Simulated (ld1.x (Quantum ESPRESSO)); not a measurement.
## PBE TM dataset for Pa (Z = 91), scalar-relativistic all-electron reference.

- Element: protactinium (Pa)
- Generator: ld1.x (Quantum ESPRESSO) 7.5
- Type: norm-conserving Troullier–Martins (Kleinman–Bylander form)
- Functional: PBE
- Relativity: scalar-relativistic
- Frozen core: [Xe] 4f14 5d10 6s2
- Valence charge: 11
- Reference configuration: 5f2 6p6 6d1 7s1.75 7p0.25
- Partial waves: 7s (bound): rc 3.25 bohr; 6p (bound): rc 1.90 bohr; 6d (bound): rc 3.15 bohr; 5f (bound): rc 1.35 bohr
- Local potential: all-electron potential smoothed inside 2.00 bohr (lloc = -2)
- Core correction: a·sin(br)/r model core inside 0.95 bohr

Occupied shells without a wave of their own: 7p. They enter only through the test configuration that unscreens the potential, and ld1.x also counts them in the model core charge.

All-electron outer shells of the reference configuration (PBE, scalar-relativistic, ld1.x):

| shell | level (eV) | outermost node (bohr) | outermost maximum (bohr) |
| --- | --- | --- | --- |
| 5d | -93.45 | 0.43 | 0.82 |
| 6s | -46.03 | 0.80 | 1.39 |
| 6p | -22.75 | 0.91 | 1.65 |
| 7s | -4.38 | 1.79 | 3.54 |
| 5f | -2.69 | 0.45 | 1.11 |
| 6d | -2.64 | 1.10 | 2.46 |
| 7p | -1.34 | 2.27 | 5.02 |

Is a potential produced?

No. ld1.x (Quantum ESPRESSO) 7.5 stopped with "run_pseudo: Errors in PS-KS equation": the pseudo-atom solver did not find the valence states with the expected number of nodes, which is the usual sign of a ghost state. Before that it printed "Warning: n=3, l=1 expected 1 nodes, found 0".

Time and hardware: the calculation behind this lasted 0.73 s of wall time on one thread (processor not recorded).
